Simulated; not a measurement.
Basis sets compared for TaCp(OMe)4 (C₉H₁₇O₄Ta). Charge 0, multiplicity 1. Geometry PBE0-D4/def2-SVP. The program on 4 threads of Arm Neoverse V2 on a shared host; times are rough, and most runs start from earlier orbitals.

```tsv
atom	x (Å)	y (Å)	z (Å)
Ta1	0.0873	-0.0006	-0.0464
C2	-2.3162	-0.6055	-0.0693
C3	-2.2351	0.6130	0.6468
C4	-1.5106	0.3732	1.8376
C5	-1.1438	-0.9950	1.8601
C6	-1.6446	-1.6011	0.6821
H7	-2.7765	-0.7459	-1.0463
H8	-2.6164	1.5769	0.3134
H9	-1.2440	1.1186	2.5851
H10	-0.5540	-1.4875	2.6316
H11	-1.5056	-2.6408	0.3890
O12	0.3173	-1.1866	-1.5592
C13	0.9203	-2.3982	-1.8468
H14	1.3318	-2.3938	-2.8715
H15	0.1942	-3.2316	-1.7794
H16	1.7415	-2.6007	-1.1350
O17	1.5600	-1.0274	0.6864
C18	2.4882	-0.9007	1.7057
H19	3.4335	-1.4010	1.4315
H20	2.1209	-1.3653	2.6418
H21	2.6946	0.1654	1.9114
O22	0.9996	1.4655	0.8429
C23	0.8585	2.8433	0.8659
H24	0.5924	3.2244	-0.1375
H25	1.8006	3.3205	1.1907
H26	0.0615	3.1578	1.5704
O27	-0.2408	1.3408	-1.4091
C28	-0.7453	1.3438	-2.6986
H29	-0.4344	0.4317	-3.2410
H30	-0.3813	2.2274	-3.2525
H31	-1.8534	1.3794	-2.6998
```

In the def2 sets Ta takes a core potential; there is no spin–orbit coupling.

Binding counts from free atoms (Ta quartet, C triplet, H doublet, O triplet) in the same basis, without a counterpoise term.

| level | functions | energy (Eh) | HOMO (eV) | LUMO (eV) | binding per atom (eV) | wall time |
| --- | --- | --- | --- | --- | --- | --- |
| PBE-D4/def2-SVP | 299 | -710.0579 | -5.61 | -1.97 | 4.66 | 8 s |
| PBE0-D4/def2-SVP | 299 | -710.0522 | -6.90 | -1.20 | 4.55 | 14 s |

(1) Estimate the rows for PBE-D4/def2-TZVP (with forces), PBE0-D4/def2-TZVP.

## Answers

(1) 
```csv
level,functions,energy (Eh),HOMO (eV),LUMO (eV),binding per atom (eV),wall time
PBE-D4/def2-TZVP (with forces),545,-710.8026,-5.67,-2.03,4.61,19 s
PBE0-D4/def2-TZVP,545,-710.7927,-6.91,-1.20,4.50,36 s
```
